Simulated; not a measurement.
A set of 12 reactions (group exchange), with CCSD(T)/CBS values in kJ/mol:

| reaction | ΔE |
| --- | --- |
| `N[SiH2]CF` + `C#[C][SnH3]` → `FC[SiH2][SnH3]` + `C#CN` | 99.8 |
| `NC[SiH2][NH][AlH2]` + `OB[SiH3]` → `OB[SiH2][AlH2]` + `NC[SiH2]N` | 95.1 |
| `N[Si](Cl)(Cl)Cl` + `N[SiH](F)Cl` → `N[SiH](F)[Si](N)(Cl)Cl` + Cl₂ | 382.7 |
| `C[Te]C=N` + `FBS` → `C[Te]BF` + `N=CS` | 22.6 |
| `[NH2][SnH2][NH2]` + `C[SiH3]` → `[NH2][SnH2][CH2][SiH3]` + NH₃ | 4.9 |
| `C=CB(Cl)Cl` + `C#CNC` → `CNB(Cl)Cl` + `C#CC=C` | -151.5 |
| `B[SiH2]CN` + `O/C=C/[SiH3]` → `B[SiH2]/C=C/O` + `NC[SiH3]` | 9.2 |
| `F[SiH2]S[SiH3]` + `NBO` → `NB(O)[SiH2]F` + `[SiH3]S` | 97.3 |
| `F[CH2][AlH][O][SiH3]` + SiH₄ → `F[CH2][AlH][SiH3]` + `O[SiH3]` | 161.5 |
| `ClBCl` + `C1CO1` → `ClBC1CO1` + HCl | 74.2 |
| `[F][AlH][SeH]` + `CC(N)[SiH2]N` → `N[SiH2][AlH][SeH]` + `CC(N)F` | 212.4 |
| `[OH][GeH2][F]` + `[SiH3]S` → `[F][GeH2][SiH2]S` + H₂O | 29.5 |

Calculated with an electronic-structure code (gas phase, PBE0-D4/def2-TZVP geometries, no zero-point term in ΔE). CBS: MP2 limit from def2 TZ/QZ plus the TZ coupled-cluster correction, frozen cores. This one scheme is used for every species. Double bonds are as drawn, so ΔE can hold a change between cis and trans. DFT in def2-TZVPP. B3LYP here is the variant with VWN-RPA as its local correlation; programs differ in this. Elements past krypton have def2 core potentials. For Ge, Se, Sn, Te outer-core shells are correlated without core-valence functions, which leaves a few kJ/mol of doubt a bond. Scalar relativity is left out up to krypton. Each species was taken in one conformer, which may not be the lowest.

(1) Give the mean, mean absolute and largest difference (level minus CCSD(T)/CBS, kJ/mol) for: PBE-D4, PBE0-D4, B3LYP-D4, ωB97X-V, ωB97M-V, r2SCAN, HF/def2-TZVPP, MP2/def2-TZVPP, SCS-MP2/def2-TZVPP, CCSD/def2-TZVPP, MP2/def2-QZVPP, SCS-MP2/def2-QZVPP, MP2/CBS(def2), CCSD/CBS(def2). (Estimate.)

The largest T1 diagnostic in the set is 0.015, for `OB[SiH2][AlH2]` (customary mark 0.02).

CCSD(T)/CBS is a level of theory with its own doubt, and the functionals carry their triple-zeta basis error, so these figures describe this set and don't rank the functionals.

Answers

(1) The program gave:
```csv
level,mean,mean absolute,largest
PBE-D4,-16.7,18.7,-40.4
PBE0-D4,-11.5,13.2,-32.7
B3LYP-D4,-3.0,6.5,-19.2
ωB97X-V,-1.4,5.5,-15.4
ωB97M-V,0.5,4.0,-7.7
r2SCAN,-4.6,8.2,-20.9
HF/def2-TZVPP,15.9,18.0,68.7
MP2/def2-TZVPP,5.7,9.1,26.4
SCS-MP2/def2-TZVPP,7.4,7.5,16.6
CCSD/def2-TZVPP,2.9,4.4,11.9
MP2/def2-QZVPP,5.6,9.0,24.3
SCS-MP2/def2-QZVPP,7.5,7.7,13.4
MP2/CBS(def2),5.0,8.6,23.7
CCSD/CBS(def2),2.2,2.3,11.9
```

Wall times of runs on species here (2 to 15 atoms): PBE-D4/def2-TZVPP single point (47 runs), 0.25 to 4.9 s each on 2 to 4 threads, plus one NVIDIA H100 GPU for one of the runs; B97M-V/def2-TZVPP single point (34 runs), 0.55 to 15 s each on 2 to 4 threads; MP2/def2-QZVPP single point (33 runs), 3.2 to 36 s each on 2 to 4 threads, plus one NVIDIA H100 GPU for one of the runs; PBE0-D4/def2-TZVP vibrational analysis (34 runs), 0.8 s to 8.5 min each on 2 to 4 threads. They ran on various AMD EPYC and Arm Neoverse processors (where recorded). Some hosts and some GPUs were shared with other jobs. The program was a development build.
